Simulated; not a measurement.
Ti4+, 18 electrons, occupied as [He] 2s2 2p5.75 3s2 3p6 4s0.25 (fractional occupations, a model configuration).

Method: scalar-relativistic Kohn-Sham, BLYP, spin-unpolarised, spherical densities, finite nucleus; Fermi nuclear charge, rms radius 3.5921 fm; computed with a radial shooting solver on a logarithmic mesh with Libxc functionals.

Energy parts (eV):
part                      energy
total                 -23025.853
kinetic                23224.614
electron-nucleus      -53663.459
Hartree                 8508.236
exchange-correlation   -1095.243

Orbitals (lengths in bohr, moments of r in powers of bohr):
[
 {"orbital": "1s", "occ.": "2", "eigenvalue (eV)": "-4942.288", "<r^2>": "0.006511"},
 {"orbital": "2s", "occ.": "2", "eigenvalue (eV)": "-603.6184", "<r^2>": "0.1239"},
 {"orbital": "2p", "occ.": "5.75", "eigenvalue (eV)": "-512.0352", "<r^2>": "0.1024"},
 {"orbital": "3s", "occ.": "2", "eigenvalue (eV)": "-117.1730", "<r^2>": "1.065"},
 {"orbital": "3p", "occ.": "6", "eigenvalue (eV)": "-92.6028", "<r^2>": "1.190"},
 {"orbital": "4s", "occ.": "0.25", "eigenvalue (eV)": "-38.8413", "<r^2>": "6.304"}
]

The highest occupied level is 4s at -38.841 eV. Summed over all electrons, <r^2> = 11.69 bohr^2, which gives a Langevin (diamagnetic) susceptibility term of -9.26 x 10^-6 cm^3/mol.

Run on one thread of a shared host, so times are rough (Arm Neoverse V2): 0.06 s of CPU time, 0.06 s wall, 17 iterations on 2189 mesh points.
